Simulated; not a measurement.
C10H12CuF6O6 (relaxed from a model of cis-Cu(H2O)2(tfac)2, whose bonding it doesn't keep). The state is a doublet with charge 0. Geometry PBE-D4/def2-SVP.

```xyz
35

Cu   -0.199   -0.225   -1.145
O    -3.208   -1.164   -0.381
H    -3.111   -0.203   -0.576
H    -2.513   -1.272    0.319
O    -1.423   -1.461   -2.238
H    -2.226   -1.511   -1.599
H    -0.978   -2.329   -2.177
O    -0.751   -1.192    0.762
C     0.110   -1.797    1.470
C    -0.279   -2.146    2.891
C     1.401   -2.186    0.997
C     1.825   -2.079   -0.333
C     3.199   -2.678   -0.714
F     3.036   -3.651   -1.637
F     3.849   -3.218    0.342
F     3.989   -1.726   -1.245
O     1.229   -1.573   -1.343
H    -1.143   -2.842    2.871
H    -0.624   -1.228    3.410
H     0.542   -2.610    3.467
H     2.086   -2.672    1.701
O    -1.686    1.077   -1.035
C    -1.580    2.303   -0.677
C    -2.877    3.072   -0.602
C    -0.365    2.950   -0.350
C     0.885    2.307   -0.352
C     2.136    3.119    0.062
F     2.675    2.587    1.178
F     1.850    4.417    0.315
F     3.060    3.079   -0.915
O     1.158    1.103   -0.642
H    -3.533    2.610    0.165
H    -3.411    2.992   -1.571
H    -2.727    4.137   -0.350
H    -0.397    4.009   -0.069
```

The 6-31G sets use Cartesian d functions. B3LYP takes the VWN-RPA correlation. Single mean-field runs in def2-TZVP are fitted with def2-universal-jkfit. In the doublet geometry the species has come apart into loosely held pieces.

Q: Estimate the α-spin orbital energies around the gap (eV) with HF/6-31G, PBE-D4/def2-SVP, PBE-D4/def2-TZVP, B3LYP-D4/6-31G, PBE0-D4/def2-SVP.

A: 
```csv
orbital,HF/6-31G,PBE-D4/def2-SVP,PBE-D4/def2-TZVP,B3LYP-D4/6-31G,PBE0-D4/def2-SVP
HOMO−13,-15.90,-8.85,-9.16,-10.63,-11.16
HOMO−12,-15.80,-8.78,-8.98,-10.39,-11.06
HOMO−11,-15.58,-8.39,-8.62,-10.29,-10.82
HOMO−10,-15.54,-7.91,-8.15,-9.82,-10.73
HOMO−9,-14.93,-7.63,-7.84,-9.71,-10.57
HOMO−8,-14.82,-7.44,-7.68,-9.53,-10.31
HOMO−7,-14.49,-7.22,-7.51,-9.25,-9.96
HOMO−6,-14.11,-7.18,-7.38,-9.02,-9.52
HOMO−5,-13.78,-7.06,-7.28,-8.74,-9.11
HOMO−4,-13.48,-7.02,-7.23,-8.61,-8.92
HOMO−3,-12.61,-6.32,-6.52,-7.71,-8.14
HOMO−2,-12.15,-5.94,-6.13,-7.37,-7.75
HOMO−1,-10.28,-5.78,-5.96,-7.23,-7.51
HOMO,-9.88,-5.59,-5.77,-6.94,-7.13
LUMO,1.08,-3.00,-3.23,-2.56,-2.27
LUMO+1,1.43,-2.67,-2.90,-2.22,-1.89
LUMO+2,3.54,-0.29,-0.68,0.42,0.43
LUMO+3,4.42,0.17,-0.13,0.87,1.26
LUMO+4,4.54,0.43,0.13,1.05,1.55
LUMO+5,5.37,0.84,0.26,1.53,1.70
β HOMO,-9.87,-5.53,-5.70,-6.92,-7.10
β LUMO,1.09,-4.61,-4.76,-3.01,-3.33
```

Run times: 5 timed runs behind this (inputs of 35 atoms) took 7 to 12 s of wall time each (median 9.5 s), on one NVIDIA H100 GPU, with 2 threads of AMD EPYC 7R13. For example: PBE-D4/def2-SVP single point, 7 s; B3LYP-D4/6-31G single point, 9 s; PBE0-D4/def2-SVP single point, 11 s; PBE-D4/def2-TZVP single point, 12 s. Launch command: `dft run in.yaml --threads 2 --pin off --events-out ev --progress --plain --max-ram 32768MiB --backend cuda --devices 0, --max-vram 18GiB`. This isn't a like-for-like benchmark. The hosts and some GPUs were shared, so the times are rough. The program was a development build.
